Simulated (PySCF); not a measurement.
Radial density of Lr⁶³⁺ (lawrencium, charge +63)

r2SCANh, [Kr] 4d4, high-spin 5D determinant. All numbers are calculated (PySCF 2.14, the spin-free X2C one-electron Hamiltonian (Gaussian nucleus), in an even-tempered Gaussian basis (18 s from 10 bohr⁻², ratio 2.5; 14 p from 14 bohr⁻², ratio 2.5; 8 d from 14 bohr⁻², ratio 2.5; 4 f from 57 bohr⁻², ratio 2.7; 3 g from 86 bohr⁻², ratio 2.7)).

| r (bohr) | 4πr²ρ (e/bohr) | 4πr²(ρα − ρβ) |
| --- | --- | --- |
| 0.0108 | 142.2 | 0.0124 |
| 0.0181 | 144.2 | 0.1519 |
| 0.0304 | 204.6 | 1.2469 |
| 0.0512 | 171.2 | 5.6925 |
| 0.0861 | 181.7 | 7.9024 |
| 0.145 | 120.7 | 0.1829 |
| 0.244 | 71.24 | 19.9673 |
| 0.410 | 13.34 | 4.6281 |
| 0.690 | 0.02806 | 0.0139 |

Densities and radii are taken from the X2C orbitals without a picture-change correction, which distorts them close to the nucleus.

Spin-orbit coupling is strong in this species (close to jj coupling), so the high-spin LS determinant is a model state, not a physical level.
